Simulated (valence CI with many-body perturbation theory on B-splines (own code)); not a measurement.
# Sensitivity of CI+MBPT for Cm24+

Calculated by relativistic CI+MBPT: four valence electrons over a frozen Dirac-Fock core [Xe] 4f14, radial functions for each j: 6 s, 6 p, 5 d, 5 f, 1 g, with the one-electron correlation potential Σ1 (screened to all orders), the two-electron term Σ2, the three-electron term Σ3, Breit, model QED; selected single and double excitations, second order for the rest, scaled by the run's own slope (own B-spline code, finite nucleus).

No measured spectrum was set against this ion. As an estimate, terms of the open shell hold to 2 to 4 % of their energy, and close levels can change places. Only levels of the ground parity were solved; by the run's estimate the other parity begins above the list, which can be wrong where configurations are misplaced.

The reference run has the lowest level (5d3/2^4) J=0 and an ionisation energy of 658.829 eV. Its largest variational space holds 8478 state functions.

Levels are named by their leading jj configuration (3d3/2^4 stands for four electrons in 3d with j = 3/2), which in mixed levels can hold well under half, so a name can repeat and another be missing. Letters in brackets count levels of one name in rising energy.

| Level | Reference (cm⁻¹) | Shift (cm⁻¹) |
| --- | --- | --- |
| (5d3/2^3 5d5/2) J=1 | 95114 | +6803 |
| (5d3/2^3 5d5/2) J=4 | 120548 | +6810 |
| (5d3/2^3 5d5/2) J=2 | 122685 | +7166 |
| (5d3/2^3 5d5/2) J=3 | 129415 | +7051 |
| (5d3/2^2 5d5/2^2) J=0 [a] | 208445 | +13572 |
| (5d3/2^2 5d5/2^2) J=2 [a] | 210007 | +13200 |
| (5d3/2^2 5d5/2^2) J=4 [a] | 215158 | +13653 |
| (5d3/2^2 5d5/2^2) J=3 [a] | 217069 | +13558 |
| (5d3/2^2 5d5/2^2) J=5 | 227009 | +13528 |
| (5d3/2^2 5d5/2^2) J=1 | 233353 | +13726 |
| (5d3/2^2 5d5/2^2) J=6 | 234484 | +13609 |
| (5d3/2^2 5d5/2^2) J=3 [b] | 240966 | +13468 |

The ionisation energy moves by +1.842 eV.

Q: Which of these changes was made?
A. logarithmic knot step 0.27 → 1.1
B. Davidson tolerance 2e-05 → 0.001
C. shift of the energy in Σ1 (hartree) 0 → 4.356

A: A. logarithmic knot step 0.27 → 1.1.

Timing: 4 timed runs behind this took 33 to 60 s of wall time each, on one thread of Arm Neoverse V1. The hosts were shared, so the times are rough.
